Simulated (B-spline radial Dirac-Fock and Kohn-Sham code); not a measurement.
Magnetic form factor of the 4f shell of Cm⁴¹⁺

System: curium as Cm⁴¹⁺, [Kr] 4d10 4f9.

Input of the calculation (task.json; shells as n, l, electrons):

```json
{"items": [{
  "Z": 96,
  "q": 41,
  "cfg": [[1, 0, 2], [2, 0, 2], [2, 1, 6], [3, 0, 2], [3, 1, 6], [3, 2, 10], [4, 0, 2], [4, 1, 6], [4, 2, 10], [4, 3, 9]],
  "A": 247,
  "rrms": 5.8153,
  "do": ["scatter"],
  "s": [0.0, 0.05, 0.1, 0.15, 0.2, 0.25, 0.3, 0.35, 0.4, 0.45, 0.5, 0.6, 0.7, 0.8, 0.9, 1.0, 1.1, 1.2, 1.4, 1.6, 1.8, 2.0, 2.5, 3.0, 3.5, 4.0, 5.0, 6.0],
  "pz": [0, 0.1, 0.14, 0.2, 0.28, 0.4, 0.57, 0.81, 1.1, 1.6, 2.3, 3.2, 4.6, 6.5, 9.2, 13.0, 18.0, 26.0, 37.0, 52.0, 74.0],
  "hv_scatter": [2000, 8047.8, 17479.3, 20000, 50000, 200000, 500000, 1000000]
}]}
```

Command: `python xray_run.py task.json out`

These are calculated numbers from an atomic code on a B-spline grid; the model is relativistic Hartree-Fock (Dirac-Fock) wave functions, averaged over the configuration. ⟨j_K⟩ is the integral of the 4f radial density with the spherical Bessel function j_K(4πsr), s = sin θ/λ.

Hund's rules give S = 5/2, L = 5, J = 15/2 for 4f9, so g = 1.333, and the dipole approximation is F = ⟨j0⟩ + C₂⟨j2⟩ with C₂ = (2 − g)/g = 0.500.

| s (Å⁻¹) | ⟨j0⟩ | ⟨j2⟩ | ⟨j4⟩ | ⟨j6⟩ | F (dipole) |
| --- | --- | --- | --- | --- | --- |
| 0 | 1.0000 | 0.0000 | 0.0000 | 0.0000 | 1.0000 |
| 0.05 | 0.9981 | 0.0007 | 0.0000 | 0.0000 | 0.9985 |
| 0.1 | 0.9925 | 0.0030 | 0.0000 | 0.0000 | 0.9940 |
| 0.15 | 0.9833 | 0.0067 | 0.0000 | 0.0000 | 0.9866 |
| 0.2 | 0.9705 | 0.0117 | 0.0001 | 0.0000 | 0.9763 |
| 0.25 | 0.9542 | 0.0181 | 0.0001 | 0.0000 | 0.9633 |
| 0.3 | 0.9347 | 0.0257 | 0.0003 | 0.0000 | 0.9476 |
| 0.35 | 0.9122 | 0.0345 | 0.0005 | 0.0000 | 0.9294 |
| 0.4 | 0.8869 | 0.0441 | 0.0008 | 0.0000 | 0.9089 |
| 0.45 | 0.8589 | 0.0547 | 0.0013 | 0.0000 | 0.8863 |
| 0.5 | 0.8287 | 0.0659 | 0.0019 | 0.0000 | 0.8617 |
| 0.6 | 0.7626 | 0.0897 | 0.0038 | 0.0001 | 0.8074 |
| 0.7 | 0.6908 | 0.1144 | 0.0066 | 0.0002 | 0.7480 |
| 0.8 | 0.6159 | 0.1387 | 0.0104 | 0.0005 | 0.6853 |
| 0.9 | 0.5401 | 0.1615 | 0.0154 | 0.0009 | 0.6209 |
| 1 | 0.4655 | 0.1819 | 0.0216 | 0.0016 | 0.5564 |
| 1.1 | 0.3938 | 0.1991 | 0.0288 | 0.0026 | 0.4933 |
| 1.2 | 0.3264 | 0.2126 | 0.0369 | 0.0039 | 0.4327 |
| 1.4 | 0.2087 | 0.2280 | 0.0547 | 0.0079 | 0.3227 |
| 1.6 | 0.1165 | 0.2283 | 0.0731 | 0.0137 | 0.2307 |

Radial moments of the shell: ⟨r²⟩ = 0.1016, ⟨r⁴⟩ = 0.01667, ⟨r⁶⟩ = 0.004042 in powers of bohr.
